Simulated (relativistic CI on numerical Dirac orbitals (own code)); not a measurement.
**Level scheme of At62+**

These numbers are calculated, not measured: Dirac-Coulomb-Breit CI, orbitals from a KLI potential per configuration, a model potential for QED, unscaled Slater integrals (own radial code, finite nucleus).

Configurations in the expansion (outside the closed core [Ne]): 3s²3p⁶3d⁵, 3s²3p⁵3d⁶, 3s²3p⁴3d⁷, 3s3p⁶3d⁶, 3p⁶3d⁷, 3s3p⁵3d⁷, 3s²3p⁶3d⁴4s, 3s²3p⁶3d⁴4p, 3s²3p⁴3d⁶4s, 3s²3p⁵3d⁵4s, 3s²3p⁶3d⁴4f, 3s²3p⁶3d³4s², 3s3p⁶3d⁵4s. Levels of other configurations are missing.

The lowest level is 3s²3p⁶3d⁵ ²D5/2, with 27 % of that term; Hund's rules for 3s²3p⁶3d⁵ give ⁶S with J = 5/2, of which the calculation keeps J, while another term leads.

```csv
No.,Configuration,Term,J,E (10³ cm⁻¹),%,Landé g,jj configuration (%)
1,3s²3p⁶3d⁵,²D,5/2,0.0,27,1.234,3d5/2 (99)
2,3s²3p⁶3d⁵,⁶S,5/2,985.5,31,1.315,3d3/2^3 3d5/2^2 (98)
3,3s²3p⁶3d⁵,⁴G,7/2,1093.8,30,1.156,3d3/2^3 3d5/2^2 (100)
4,3s²3p⁶3d⁵,²H,11/2,1102.3,47,1.086,3d3/2^3 3d5/2^2 (100)
5,3s²3p⁶3d⁵,⁴D,3/2,1115.6,37,1.116,3d3/2^3 3d5/2^2 (99)
6,3s²3p⁶3d⁵,²G,9/2,1163.5,36,1.122,3d3/2^3 3d5/2^2 (99)
7,3s²3p⁶3d⁵,²D,5/2,1204.4,39,1.118,3d3/2^3 3d5/2^2 (98)
8,3s²3p⁶3d⁵,²F,7/2,1245.6,39,1.058,3d3/2^3 3d5/2^2 (99)
9,3s²3p⁶3d⁵,²S,1/2,1253.2,35,1.732,3d3/2^3 3d5/2^2 (97)
10,3s²3p⁶3d⁵,²D,3/2,1430.0,66,0.804,3d3/2^3 3d5/2^2 (97)
11,3s²3p⁶3d⁵,⁶S,5/2,2066.0,39,1.324,3d3/2^2 3d5/2^3 (97)
12,3s²3p⁶3d⁵,⁴G,11/2,2154.0,51,1.086,3d3/2^2 3d5/2^3 (100)
13,3s²3p⁶3d⁵,⁴D,7/2,2154.7,52,1.203,3d3/2^2 3d5/2^3 (100)
14,3s²3p⁶3d⁵,⁴G,9/2,2174.7,65,1.135,3d3/2^2 3d5/2^3 (99)
15,3s²3p⁶3d⁵,²I,13/2,2199.7,100,1.061,3d3/2^2 3d5/2^3 (100)
16,3s²3p⁶3d⁵,⁴D,1/2,2232.0,79,0.408,3d3/2^2 3d5/2^3 (99)
17,3s²3p⁶3d⁵,⁴P,3/2,2239.0,54,1.151,3d3/2^2 3d5/2^3 (99)
18,3s²3p⁶3d⁵,²F,5/2,2248.8,42,1.019,3d3/2^2 3d5/2^3 (99)
19,3s²3p⁶3d⁵,²H,9/2,2296.9,53,1.090,3d3/2^2 3d5/2^3 (100)
20,3s²3p⁶3d⁵,²G,7/2,2322.4,61,0.974,3d3/2^2 3d5/2^3 (100)
21,3s²3p⁶3d⁵,²D,3/2,2345.1,82,0.856,3d3/2^2 3d5/2^3 (96)
22,3s²3p⁶3d⁵,⁴F,5/2,2347.1,66,1.044,3d3/2^2 3d5/2^3 (99)
23,3s²3p⁶3d⁵,²G,7/2,2408.7,49,1.021,3d3/2^2 3d5/2^3 (98)
24,3s²3p⁶3d⁵,⁴P,1/2,2410.9,49,1.733,3d3/2^2 3d5/2^3 (94)
25,3s²3p⁶3d⁵,²G,9/2,2497.8,81,1.100,3d3/2^2 3d5/2^3 (99)
26,3s²3p⁶3d⁵,²P,3/2,2650.7,74,1.171,3d3/2^2 3d5/2^3 (99)
27,3s²3p⁶3d⁵,²D,5/2,2694.0,82,1.168,3d3/2^2 3d5/2^3 (98)
28,3s²3p⁶3d⁵,⁴P,5/2,3249.4,33,1.249,3d3/2 3d5/2^4 (98)
29,3s²3p⁶3d⁵,²F,7/2,3341.0,28,1.169,3d3/2 3d5/2^4 (100)
30,3s²3p⁶3d⁵,²H,11/2,3350.9,53,1.066,3d3/2 3d5/2^4 (100)
31,3s²3p⁶3d⁵,⁴D,3/2,3371.3,32,1.008,3d3/2 3d5/2^4 (99)
32,3s²3p⁶3d⁵,²G,9/2,3422.9,49,1.109,3d3/2 3d5/2^4 (99)
33,3s²3p⁶3d⁵,²D,5/2,3469.0,56,1.103,3d3/2 3d5/2^4 (98)
34,3s²3p⁶3d⁵,²G,7/2,3505.0,48,1.019,3d3/2 3d5/2^4 (99)
35,3s²3p⁶3d⁵,²P,1/2,3567.9,41,1.400,3d3/2 3d5/2^4 (97)
36,3s²3p⁶3d⁵,²D,3/2,3730.6,73,0.846,3d3/2 3d5/2^4 (98)
37,3p⁵3d⁶(3F),⁴G°,11/2,4068.4,43,1.258,3p3/2^3 3d5/2^2 (97)
38,3p⁵3d⁶(1D),²D°,5/2,4147.2,32,1.244,3p3/2^3 3d5/2^2 (98)
39,3p⁵3d⁶(3F),⁴F°,9/2,4164.6,40,1.241,3p3/2^3 3d5/2^2 (98)
40,3p⁵3d⁶(3P),⁴D°,7/2,4204.4,40,1.274,3p3/2^3 3d5/2^2 (98)
41,3p⁵3d⁶(1D),²P°,1/2,4262.5,42,1.125,3p3/2^3 3d5/2^2 (98)
42,3p⁵3d⁶(3F),⁴D°,7/2,4412.2,30,1.194,3p3/2^3 3d5/2^2 (99)
43,3p⁵3d⁶(1S),²P°,3/2,4467.7,38,1.321,3p3/2^3 3d5/2^2 (96)
44,3s²3p⁶3d⁵,²D,5/2,4512.0,35,1.155,3d5/2^5 (99)
45,3p⁵3d⁶(3F),²D°,5/2,4607.6,27,1.205,3p3/2^3 3d5/2^2 (96)
46,3p⁵3d⁶(3P),²P°,3/2,4617.8,25,1.364,3p3/2^3 3d5/2^2 (97)
47,3p⁵3d⁶(5D),⁶F°,11/2,5118.2,46,1.233,3p3/2^3 3d3/2^3 3d5/2^3 (97)
48,3p⁵3d⁶(5D),⁶F°,9/2,5125.1,42,1.335,3p3/2^3 3d3/2^3 3d5/2^3 (97)
49,3p⁵3d⁶(3G),⁴H°,13/2,5161.6,69,1.171,3p3/2^3 3d3/2^3 3d5/2^3 (99)
50,3p⁵3d⁶(3P),⁴P°,5/2,5205.5,23,1.273,3p3/2^3 3d3/2^3 3d5/2^3 (97)
51,3p⁵3d⁶(3F),²D°,3/2,5210.0,29,1.055,3p3/2^3 3d3/2^3 3d5/2^3 (99)
52,3p⁵3d⁶(3F),⁴F°,7/2,5212.0,35,1.325,3p3/2^3 3d3/2^3 3d5/2^3 (98)
53,3p⁵3d⁶(5D),⁶D°,9/2,5238.3,22,1.193,3p3/2^3 3d3/2^3 3d5/2^3 (98)
54,3p⁵3d⁶(3H),⁴I°,15/2,5239.1,67,1.140,3p3/2^3 3d3/2^3 3d5/2^3 (99)
55,3p⁵3d⁶(3G),²F°,7/2,5256.5,36,1.134,3p3/2^3 3d3/2^3 3d5/2^3 (99)
56,3p⁵3d⁶(3P),⁴P°,1/2,5290.2,32,1.681,3p3/2^3 3d3/2^3 3d5/2^3 (98)
57,3p⁵3d⁶(3H),²I°,13/2,5318.3,46,1.117,3p3/2^3 3d3/2^3 3d5/2^3 (100)
58,3p⁵3d⁶(3G),⁴G°,11/2,5325.5,39,1.135,3p3/2^3 3d3/2^3 3d5/2^3 (98)
59,3p⁵3d⁶(1F),²G°,9/2,5326.3,31,1.120,3p3/2^3 3d3/2^3 3d5/2^3 (98)
60,3p⁵3d⁶(3F),⁴D°,3/2,5331.0,25,1.232,3p3/2^3 3d3/2^3 3d5/2^3 (98)
61,3p⁵3d⁶(3P),⁴D°,7/2,5362.1,31,1.169,3p3/2^3 3d3/2^3 3d5/2^3 (98)
62,3p⁵3d⁶(3P),⁴D°,5/2,5405.8,22,1.173,3p3/2^3 3d3/2^3 3d5/2^3 (97)
63,3p⁵3d⁶(1F),²G°,9/2,5451.7,36,1.139,3p3/2^3 3d3/2^3 3d5/2^3 (99)
64,3p⁵3d⁶(5D),⁴D°,5/2,5457.7,38,1.213,3p3/2^3 3d3/2^3 3d5/2^3 (98)
65,3p⁵3d⁶(3F),⁴D°,3/2,5467.8,28,1.126,3p3/2^3 3d3/2^3 3d5/2^3 (96)
66,3p⁵3d⁶(1G),²H°,11/2,5522.0,57,1.115,3p3/2^3 3d3/2^3 3d5/2^3 (98)
67,3p⁵3d⁶(1F),²F°,7/2,5523.4,38,1.104,3p3/2^3 3d3/2^3 3d5/2^3 (97)
68,3p⁵3d⁶(1G),²F°,5/2,5536.8,28,1.167,3p3/2^3 3d3/2^3 3d5/2^3 (96)
69,3s²3p⁵3d⁶,⁴D°,7/2,5545.1,22,1.100,3p3/2^3 3d3/2^3 3d5/2^3 (97)
70,3p⁵3d⁶(3P),²D°,3/2,5559.3,39,1.182,3p3/2^3 3d3/2^3 3d5/2^3 (98)
```

Energies count from the lowest computed level; ° marks odd parity. Percentages are summed over parent terms; the parents shown are those of the largest component, closed shells are left out there. Filled j subshells are mostly left out of the jj labels.

The mean weight of the leading LS term, summed over parents, in these 70 levels is 44 %, and that of the leading jj configuration (from the same eigenvectors) 98 %, so jj coupling describes them better and the LS labels are nominal.

At this charge energies of transitions that change n are usually good to better than 1 %, and those within a shell (Δn = 0) to a few per cent.

LS names give the leading component of a level, which can be under half, so a name can repeat, a term be missing and a line seem to break the LS rules.

Time and hardware: the run behind this took 1.9 s on one thread (processor not recorded).
